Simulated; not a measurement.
C5H15NSi, charge -1, doublet, geometry from GFN2-xTB (a state made from the parent by changing its charge; the spin is typed, not shown lowest) (a gas-phase anion, which may not be bound at this level); CAM-B3LYP/6-31G* run with an electronic-structure code.

The program was given this input:
Input:
```yaml
crystal:
  periodic: [false, false, false]
  atoms:
    - {symbol: C, position_ang: [1.57728109, -0.97884587, 0.86862673]}
    - {symbol: N, position_ang: [1.05933660, 0.03831098, 0.01085137]}
    - {symbol: C, position_ang: [1.88358693, 0.20531294, -1.13954831]}
    - {symbol: Si, position_ang: [-0.72466261, 0.17922970, -0.24839225]}
    - {symbol: C, position_ang: [-1.02441826, -1.82072731, -0.62550832]}
    - {symbol: C, position_ang: [-1.57245390, 0.15116704, 1.49286724]}
    - {symbol: C, position_ang: [-0.61199743, 2.20495463, -0.28358420]}
    - {symbol: H, position_ang: [0.92164005, -1.10135491, 1.72733376]}
    - {symbol: H, position_ang: [1.68023416, -1.96381810, 0.37063770]}
    - {symbol: H, position_ang: [2.58239685, -0.70068828, 1.23399359]}
    - {symbol: H, position_ang: [1.93586803, -0.70437511, -1.77323812]}
    - {symbol: H, position_ang: [1.48777384, 1.01296506, -1.74941614]}
    - {symbol: H, position_ang: [2.91949801, 0.45440604, -0.85114577]}
    - {symbol: H, position_ang: [-0.75699879, -2.45055323, 0.22693042]}
    - {symbol: H, position_ang: [-2.06163978, -2.04831079, -0.87484671]}
    - {symbol: H, position_ang: [-0.41466588, -2.14857084, -1.46989035]}
    - {symbol: H, position_ang: [-0.94088575, 0.58602052, 2.26803415]}
    - {symbol: H, position_ang: [-1.84672348, -0.85193819, 1.81482390]}
    - {symbol: H, position_ang: [-2.48918410, 0.73777265, 1.46880076]}
    - {symbol: H, position_ang: [-1.60791395, 2.64194643, -0.20234817]}
    - {symbol: H, position_ang: [-0.17671458, 2.58983354, -1.20646087]}
    - {symbol: H, position_ang: [-0.01475471, 2.59810409, 0.54120472]}
basis:
  gaussian:
    orbitals: 6-31G*
hamiltonian:
  xc: cam_b3lyp
total_charge: -1
magnetization: {spin_polarized: true, initial_magnetization: 1}
accuracy: high
```

It wrote (shortened):

```
Functional definition: CAM-B3LYP
3513 factors; integrals over basis functions are off by at most 1.0e-8 eV
646 factors; integrals over basis functions are off by at most 2.6e-9 eV
mean field evaluation 1: about -14784.4260 eV, gradient 3.8e1 eV
mean field evaluation 2: about -14785.5980 eV, gradient 3.5e1 eV
mean field evaluation 4: about -14791.2708 eV, gradient 1.8e0 eV
mean field evaluation 8: about -14791.5840 eV, gradient 1.1e-1 eV
mean field evaluation 16: about -14791.5841 eV, gradient 2.5e-4 eV
mean field -14791.58411853 eV, -543.5806902603 hartree, gradient 9.2e-8 eV, S^2 0.753094; 0 other end points of the search recorded, 0 dependent functions left out
reference -14791.58414417 eV, -543.5806912024 hartree; 34, 33 occupied and 105, 106 virtual orbitals, 3513 factors
Total energy: -14791.58414417 eV, -543.5806912024 hartree
```
